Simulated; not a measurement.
`BO[SiH2]Br` + `C=N` → `C=N[SiH2]Br` + `BO` at 700 K and 1 bar (ligand exchange at the Si–O bond).

Gas-phase electronic energies from the program, PBE0-D4/def2-TZVP geometries. CCSD(T)/CBS is the MP2 limit (def2-TZVPP, def2-QZVPP) plus CCSD(T) − MP2 in def2-TZVPP, frozen cores. This one scheme is used for every species. For Br outer-core shells are correlated without core-valence functions, which leaves a few kJ/mol of doubt a bond. Scalar relativity is left out up to krypton. Each species was taken in one conformer, which may not be the lowest.

```csv
species,CCSD(T)/CBS energy (Eh),H − E (kJ/mol),S (J/(mol·K))
`BO[SiH2]Br`,-2964.89003,181.2,433.6
`C=N`,-94.52360,135.6,268.6
`C=N[SiH2]Br`,-2957.59030,190.2,418.9
`BO`,-101.80414,126.4,277.4
```

H − E and S are ideal-gas, rigid-rotor, harmonic terms from PBE0-D4/def2-TZVP, for one conformer and one mirror image of each species. 1 Eh = 2625.50 kJ/mol, R = 8.31446 J/(mol·K).

By hand: ΔE, ΔH, ΔS and ΔG.

ΔE = (-2957.59030) + (-101.80414) − (-2964.89003) − (-94.52360) = 0.01919 Eh = 50.4 kJ/mol. Δ(H − E) = 190.2 + 126.4 − 181.2 − 135.6 = -0.2, so ΔH = 50.2 kJ/mol. ΔS = 418.9 + 277.4 − 433.6 − 268.6 = -5.9 J/(mol·K). ΔG = 50.2 − 700 × (-5.9)/1000 = 54.3 kJ/mol.

By hand: the equilibrium constant, and the temperature at which ΔG would vanish if ΔH and ΔS stayed fixed.

log₁₀ K = −ΔG/(RT ln 10) = -4.1. ΔH and −TΔS have one sign here, so there is no such temperature. One of them is within its doubt of zero, so this could turn.

The number of gas molecules stays the same, so ΔS is small and ΔH decides. A doubt of 5 kJ/mol in ΔE shifts log₁₀ K by 0.4 here. Other conformers and mirror images would add mixing entropy, several J/(mol·K) or more a flexible species. Modes under 60 cm⁻¹, often nearly free rotors, make the harmonic entropy too high. These are equilibria of isolated gas molecules and say nothing of rates. Largest T1 diagnostic: 0.014 (customary marks: 0.02 for closed shells, 0.045 for open ones).

Wall times of runs on species here (5 to 8 atoms): PBE0-D4/def2-TZVPP single point (4 runs), 0.65 to 2.3 s each on 2 to 4 threads; MP2/def2-QZVPP single point (2 runs), 11 to 15 s each on 4 threads; PBE0-D4/def2-TZVP relaxation (4 runs), 3.9 to 35 s each on 2 to 4 threads; CCSD(T)/def2-QZVPP single point (2 runs), 21 to 37 s each on 2 threads; CCSD(T)/def2-TZVPP single point (4 runs), 2.5 to 78 s each on 2 to 4 threads; PBE0-D4/def2-TZVP vibrational analysis (4 runs), 11 to 89 s each on 2 to 4 threads. The processor was Arm Neoverse V2 (where recorded). Some hosts were shared with other jobs. The program was a development build.
